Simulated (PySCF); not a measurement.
Can point charges reproduce the dipole moment of `C[N](C)(C)->[In]([CH3])([CH3])[CH3]` (In(NMe3)Me3)?

Coordinates (PBE0-D3(BJ)/def2-SVP, Å) and charges (e) from the PBE0/pcSseg-1 (def2-TZVP on In) density (PySCF):

| atom | x | y | z | Mulliken | ESP-fitted |
| --- | --- | --- | --- | --- | --- |
| In1 | 0.002 | 0.011 | -1.320 | +0.6122 | +0.8255 |
| N2 | -0.010 | -0.009 | 1.126 | -0.7527 | +0.3332 |
| C3 | 0.738 | -1.180 | 1.565 | -0.1203 | -0.5307 |
| C4 | 0.624 | 1.220 | 1.587 | -0.1197 | -0.5258 |
| C5 | -1.396 | -0.079 | 1.567 | -0.1200 | -0.5353 |
| H6 | 0.772 | -1.249 | 2.670 | +0.1123 | +0.1527 |
| H7 | 1.767 | -1.129 | 1.184 | +0.1459 | +0.1762 |
| H8 | 0.269 | -2.090 | 1.169 | +0.1431 | +0.1724 |
| H9 | 1.651 | 1.274 | 1.201 | +0.1430 | +0.1721 |
| H10 | 0.067 | 2.088 | 1.209 | +0.1457 | +0.1761 |
| H11 | 0.657 | 1.270 | 2.693 | +0.1123 | +0.1500 |
| H12 | -1.951 | 0.792 | 1.190 | +0.1428 | +0.1752 |
| H13 | -1.867 | -0.988 | 1.165 | +0.1460 | +0.1792 |
| H14 | -1.471 | -0.097 | 2.672 | +0.1122 | +0.1511 |
| C15 | 2.175 | 0.010 | -1.572 | -0.6279 | -0.7835 |
| H16 | 2.420 | 0.113 | -2.641 | +0.1415 | +0.1616 |
| H17 | 2.634 | -0.928 | -1.221 | +0.1286 | +0.1331 |
| H18 | 2.655 | 0.852 | -1.048 | +0.1240 | +0.1304 |
| C19 | -1.080 | 1.892 | -1.594 | -0.6284 | -0.7694 |
| H20 | -1.281 | 2.049 | -2.666 | +0.1415 | +0.1572 |
| H21 | -0.499 | 2.758 | -1.241 | +0.1284 | +0.1292 |
| H22 | -2.054 | 1.891 | -1.079 | +0.1236 | +0.1267 |
| C23 | -1.093 | -1.861 | -1.607 | -0.6281 | -0.7763 |
| H24 | -2.131 | -1.794 | -1.248 | +0.1285 | +0.1302 |
| H25 | -0.604 | -2.714 | -1.110 | +0.1241 | +0.1298 |
| H26 | -1.135 | -2.095 | -2.683 | +0.1414 | +0.1590 |

Q: What dipole does each set of charges give (1 e·Å = 4.803 D), and what does the density give?

A: The full density gives (-0.01, -0.03, 3.73) D, 3.73 D in size; dipole vectors point from the negative to the positive end.

```csv
scheme,μx,μy,μz,size (D),share of the full size (%),angle to the full dipole (°)
Mulliken,0.00,-0.04,3.35,3.35,90,0
ESP-fitted,-0.01,-0.03,3.72,3.72,100,0
```

Q: Which set comes closest?

A: Length of the difference vector: ESP-fitted 0.01 D, Mulliken 0.38 D. Closest: ESP-fitted. 

Q: With the origin at the mean of the coordinates, (-0.005, 0.000, -0.001) Å, which are the largest single terms, by size, of the ESP-fitted dipole along the direction of the full one?

A: C19 +5.93, C15 +5.93, C23 +5.93, In1 -5.23, C5 -4.04 D; all 26 atoms together +3.72 D. The single terms depend on the origin, their sum doesn't.

Q: Give the size of the full dipole in other units.

A: 3.73 D = 1.467 au = 0.776 e·Å = 12.44 × 10⁻³⁰ C·m.

Geometry: PBE0-D3(BJ)/def2-SVP; no solvent, vibrations or thermal averaging. Atoms past krypton carry effective core potentials; spin–orbit coupling is left out.

Run time: the PBE0/pcSseg-1 In:def2-TZVP NMR shielding run behind this (26 atoms in its input) took 1.8 min (wall time) on one thread of Intel Xeon Platinum 8259CL, with a peak memory of 1.4 GiB. The host was shared with other jobs, which can slow a run.
